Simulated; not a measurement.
All-electron atom: Pm II in [Kr] 4d10 4f5 5s1 5p6 6s1 6p1 (not the ground configuration). All-electron calculation, Dirac Kohn-Sham, B86b exchange with PBE correlation, spin-unpolarised, spherical densities, point nucleus; open shells are shared between the two j in proportion to 2j + 1. Program: a radial shooting solver on a logarithmic mesh with Libxc functionals.

Unscreened Slater integrals over Kohn-Sham orbitals (eV). Large and small components are both included. Empty in this configuration: 5d3/2.

\begin{tabular}{lr}
integral & value \\ \hline
F0(6p3/2,6p3/2) & 5.3518 \\
F2(6p3/2,6p3/2) & 2.9522 \\
F0(6p3/2,6p1/2) & 5.4589 \\
G2(6p3/2,6p1/2) & 2.9902 \\
F0(6p3/2,6s1/2) & 5.8687 \\
G1(6p3/2,6s1/2) & 3.6165 \\
F0(6p3/2,4f7/2) & 6.9865 \\
F2(6p3/2,4f7/2) & 0.95927 \\
G2(6p3/2,4f7/2) & 0.25707 \\
G4(6p3/2,4f7/2) & 0.23210 \\
F0(6p3/2,5d3/2) & 6.4156 \\
F2(6p3/2,5d3/2) & 2.3140 \\
G1(6p3/2,5d3/2) & 1.2464 \\
G3(6p3/2,5d3/2) & 0.98167 \\
F0(6p1/2,6p1/2) & 5.5761 \\
F0(6p1/2,6s1/2) & 6.0286 \\
G1(6p1/2,6s1/2) & 3.9309 \\
F0(6p1/2,4f7/2) & 7.2628 \\
G4(6p1/2,4f7/2) & 0.25217 \\
F0(6p1/2,5d3/2) & 6.6419 \\
G1(6p1/2,5d3/2) & 1.4995 \\
F0(6s1/2,6s1/2) & 6.6752 \\
F0(6s1/2,4f7/2) & 8.6157 \\
G3(6s1/2,4f7/2) & 0.39501 \\
F0(6s1/2,5d3/2) & 7.6646 \\
G2(6s1/2,5d3/2) & 2.1946 \\
F0(4f7/2,4f7/2) & 25.573 \\
F2(4f7/2,4f7/2) & 11.808 \\
F4(4f7/2,4f7/2) & 7.3398 \\
F6(4f7/2,4f7/2) & 5.2611 \\
F0(4f7/2,5d3/2) & 12.749 \\
F2(4f7/2,5d3/2) & 3.5098 \\
G3(4f7/2,5d3/2) & 1.5254 \\
G5(4f7/2,5d3/2) & 1.1384 \\
F0(5d3/2,5d3/2) & 10.040 \\
F2(5d3/2,5d3/2) & 5.1796 \\
\end{tabular}

The calculation behind this took 0.29 s on one thread (processor not recorded).
